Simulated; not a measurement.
The numbers below are computed, except where a source is named.
Problem. All-electron atom: the protactinium ion Pa17+ in [Xe] 4f14 5d6. Code: a radial shooting solver on a logarithmic mesh with Libxc functionals. Model: scalar-relativistic Kohn-Sham, PBE, spin-unpolarised, spherical densities, point nucleus. Some entries of the table are withheld. Estimate them.

orbital,occ.,eigenvalue (eV),<r^2> (bohr^2),<1/r> (bohr^-1)
1s,2,(1),0.0002694,(2)
2s,2,-21382.36,0.004033,28.41
2p,6,-17873.70,0.003591,23.82
3s,2,-5622.685,0.02582,10.48
3p,6,-4646.274,0.02761,(3)
3d,10,-3788.502,0.02296,8.533
4s,2,-1662.185,0.1193,4.573
4p,6,-1342.554,0.1388,4.033
4d,10,-1017.199,0.1513,3.648
4f,14,(4),0.1505,3.310
5s,2,-603.0148,0.4938,2.103
5p,6,-500.0503,0.6062,1.848
5d,6,-387.7694,0.7681,1.603

Solution. 
(1) 1s eigenvalue (eV): -113389.2
(2) 1s <1/r> (bohr^-1): 120.7
(3) 3p <1/r> (bohr^-1): 9.185
(4) 4f eigenvalue (eV): -670.9030

Timing: the calculation behind this took 0.17 s of wall time on one thread (processor not recorded).
